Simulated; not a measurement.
Species: H₃BO₃, SMILES `OB(O)O` (charge 0, multiplicity 1).

Task: Give a relaxed geometry from CAM-B3LYP-D3(BJ)/def2-TZVP.

Result: This is not unique; one that fits is the end point of this relaxation (other conformers can exist; outside a Z-matrix the atoms follow the SMILES, hydrogens last).
Z-matrix (Å, degrees):
```
B
O 1 1.3645
H 2 0.9606 1 113.01
O 1 1.3645 2 120.00 3 0.00
H 4 0.9606 1 113.01 2 180.00
O 1 1.3645 2 120.00 3 180.00
H 6 0.9606 1 113.01 2 0.00
```
